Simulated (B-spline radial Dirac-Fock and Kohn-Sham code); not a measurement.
Ac⁶⁺: N6-O45O45 lines in intermediate coupling

System: actinium as Ac⁶⁺, [Xe] 4f14 5d10 6s2 6p3.

The run's input, task.json:

```json
{"items": [{
  "Z": 89,
  "q": 6,
  "cfg": [[1, 0, 2], [2, 0, 2], [2, 1, 6], [3, 0, 2], [3, 1, 6], [3, 2, 10], [4, 0, 2], [4, 1, 6], [4, 2, 10], [4, 3, 14], [5, 0, 2], [5, 1, 6], [5, 2, 10], [6, 0, 2], [6, 1, 3]],
  "A": 227,
  "rrms": 5.6697,
  "do": ["binding", "quiet", "double"]
}]}
```

Command: `python xray_run.py task.json out`

Method: Dirac-Fock (average of configuration) total-energy differences with a finite nucleus, the Breit interaction including its frequency dependence, and self-energy and vacuum-polarisation corrections. Computed with a radial B-spline solver. The two-hole levels come from diagonalising the Coulomb interaction among the jj configurations; intensities are independent-particle Coulomb rates. Kinetic energies are from the vacuum level. The model has no electron correlation. Open outer shells are spectators and are not coupled to the holes.

| kinetic energy (eV) | J | leading jj holes (weight) | leading LS term (weight) | intensity (%) |
| --- | --- | --- | --- | --- |
| 51.86 | 0 | O4O4 (0.94) | ¹S0 (0.65) | 18.3 |
| 57.06 | 2 | O4O4 (0.97) | ³F2 (0.49) | 23.3 |
| 61.37 | 4 | O4O5 (0.97) | ¹G4 (0.91) | 30.1 |
| 61.87 | 1 | O4O5 (1.00) | ³P1 (1.00) | 7.4 |
| 62.77 | 2 | O4O5 (0.96) | ³P2 (0.51) | 9.2 |
| 64.55 | 3 | O4O5 (1.00) | ³F3 (1.00) | 7.4 |
| 65.27 | 0 | O5O5 (0.94) | ³P0 (0.65) | 0.3 |
| 68.73 | 2 | O5O5 (0.99) | ¹D2 (0.49) | 2.6 |
| 70.52 | 4 | O5O5 (0.97) | ³F4 (0.91) | 1.4 |

The strongest line, by its leading LS label ¹G4, lies at 61.37 eV. The mean weight of the leading component is 0.97 in jj and 0.74 in LS coupling, so jj labels describe these levels better.

Run: 50 s of CPU time on 1 thread of Neoverse-V2 (shared host), peak memory 0.61 GiB.
